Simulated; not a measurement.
All-electron atom: Ac9+ in [Hg]. Method: Dirac Kohn-Sham, PBE, spin-unpolarised, spherical densities, point nucleus; computed with a radial shooting solver on a logarithmic mesh with Libxc functionals.

X-ray form factor f0, the Fourier transform of the density (f0(0) = 80):

| sin(theta)/lambda (1/angstrom) | f0 (electrons) |
|---|---|
| 0.05 | 79.528 |
| 0.1 | 78.155 |
| 0.15 | 76.004 |
| 0.2 | 73.250 |
| 0.25 | 70.091 |
| 0.3 | 66.720 |
| 0.4 | 59.950 |
| 0.5 | 53.764 |
| 0.6 | 48.441 |
| 0.8 | 40.138 |
| 1 | 33.938 |
| 1.25 | 27.828 |
| 1.5 | 23.012 |
| 2 | 16.890 |

Timing: the calculation behind this took 0.25 s (wall time) on one thread of Arm Neoverse N1. The host was shared with other jobs.
